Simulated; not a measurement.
Species: In+. Configuration: [Kr] 4d10 5s2. All-electron calculation, scalar-relativistic Kohn-Sham, MS2 meta-GGA, spin-unpolarised, spherical densities, finite nucleus; meta-GGA in the generalised Kohn-Sham scheme; Fermi nuclear charge, rms radius 4.6156 fm. Program: a radial shooting solver on a logarithmic mesh with Libxc functionals.

Normalised radial functions P(r) = r R(r), r in bohr:

r,3s,3p,5s
0.002417,0.2488,0.0102,0.0334
0.003198,0.3100,0.0167,0.0417
0.004265,0.3828,0.0278,0.0514
0.005689,0.4630,0.0460,0.0622
0.007527,0.5415,0.0746,0.0727
0.01004,0.6103,0.1212,0.0819
0.01339,0.6455,0.1934,0.0865
0.01772,0.6183,0.2973,0.0826
0.02363,0.4900,0.4464,0.0649
0.03127,0.2367,0.6319,0.0304
0.0417,-0.1597,0.8430,-0.0234
0.05562,-0.6295,1.0142,-0.0863
0.07359,-0.9994,1.0389,-0.1337
0.09815,-1.0460,0.7860,-0.1331
0.1309,-0.5480,0.1666,-0.0548
0.1732,0.4096,-0.6986,0.0815
0.231,1.4463,-1.5276,0.1996
0.3057,1.9251,-1.8696,0.1809
0.4077,1.6232,-1.5746,-0.0161
0.5438,0.8931,-0.9113,-0.2628
0.7195,0.3188,-0.3571,-0.3214
0.9596,0.0655,-0.0847,-0.0859
1.27,0.0073,-0.0116,0.3064
1.693,0.0003,-0.0007,0.6366
2.259,0.0000,0.0000,0.7161
2.989,0.0000,0.0000,0.5630
3.986,0.0000,0.0000,0.3089
5.316,0.0000,0.0000,0.1125
7.034,0.0000,0.0000,0.0257

3s: eigenvalue -803.06 eV, 2 radial nodes at r = 0.0375, 0.155 bohr, <r> = 0.348 bohr, 90 % of the charge inside 0.511 bohr. 3p: eigenvalue -660.57 eV, 1 radial node at r = 0.139 bohr, <r> = 0.347 bohr, 90 % of the charge inside 0.521 bohr. 5s: eigenvalue -14.807 eV, 4 radial nodes at r = 0.0372, 0.148, 0.400, 1.03 bohr, <r> = 2.50 bohr, 90 % of the charge inside 3.68 bohr.

The calculation behind this needed 0.1 s on one thread (processor not recorded).
